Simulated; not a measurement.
Isoelectronic series with 46 electrons, all held in the configuration [Kr] 4d10, which need not be the ground one along the series. Calculated with a radial shooting solver on a logarithmic mesh with Libxc functionals: Dirac Kohn-Sham, LDA (Slater exchange, Perdew-Wang correlation), spin-unpolarised, spherical densities, finite nucleus; Fermi nuclear charge, rms radius of each element as measured or else 0.836 A^(1/3) + 0.57 fm. Total energies (hartree) and orbital eigenvalues (eV):

ion    E (hartree)      4d5/2      4d3/2
Pd     -5042.08357    -4.1406    -4.5796
In3+   -5875.89699   -47.7627   -48.6579
Te6+   -6782.74255  -113.2568  -114.8007
Cs9+    -7763.4661  -196.8551  -199.2799
Ce12+   -8819.2712  -297.3539  -300.9381
Pm15+   -9951.6036  -414.1967  -419.2689
Gd18+  -11162.0929  -547.0790  -554.0231
Ho21+  -12452.6830  -695.8188  -705.0779
Yb24+  -13825.4165  -860.3031  -872.3846
Ta27+  -15282.7169  -1040.460  -1055.941
Os30+  -16827.1843  -1236.247  -1255.777
Au33+  -18461.8463  -1447.637  -1471.948
Pb36+  -20189.9560  -1674.621  -1704.529
At39+  -22015.3736  -1917.197  -1953.607
Ra42+  -23941.8999  -2175.374  -2219.290
Pa45+  -25975.3583  -2449.160  -2501.687
Pu48+  -28119.7051  -2738.580  -2800.933
Bk51+  -30383.7299  -3043.643  -3117.151
Fm54+  -32772.3952  -3364.382  -3450.497
Lr57+  -35295.0428  -3700.818  -3801.122
Sg60+  -37962.1575  -4052.974  -4169.182
Mt63+  -40784.3080  -4420.878  -4554.850
Cn66+  -43775.6337  -4804.554  -4958.298

Run times: 23 timed runs behind this took 0.06 to 0.07 s of wall time each (median 0.06 s), on one thread (processor not recorded).
